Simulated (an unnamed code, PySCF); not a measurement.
Ligands exchanged one at a time, Al CH3-OH. Gas-phase values, no solvent. One relaxed conformer stands for each flexible species; it need not be the lowest. Strings in code marks are SMILES.

Quantity: vertical ionisation energy (energy after one electron is removed minus that of the parent at the parent's geometry), in eV.

Level 1: frozen-core MP2/cc-pVTZ // r2SCAN-D4/def2-TZVP (unnamed code)
Level 2: minus the HOMO energy of HF/6-31G* // r2SCAN-D4/def2-TZVP (PySCF)
Level 3: HF/6-31G* // r2SCAN-D4/def2-TZVP (PySCF)
Level 4: HF/cc-pVTZ // r2SCAN-D4/def2-TZVP (unnamed code)

```csv
species,level 1,level 2,level 3,level 4
`[CH3][Al]([CH3])[OH]` (C–Al–O–H torsion 2°),10.19,10.66,9.28,9.25
`[OH][Al]([OH])[OH]`,12.34,13.22,10.56,10.56
"`[CH3][Al]([OH])[OH]` (O–Al–O–H torsion -1°, O–Al–O–H torsion 1°)",11.16,11.68,10.06,10.01
```
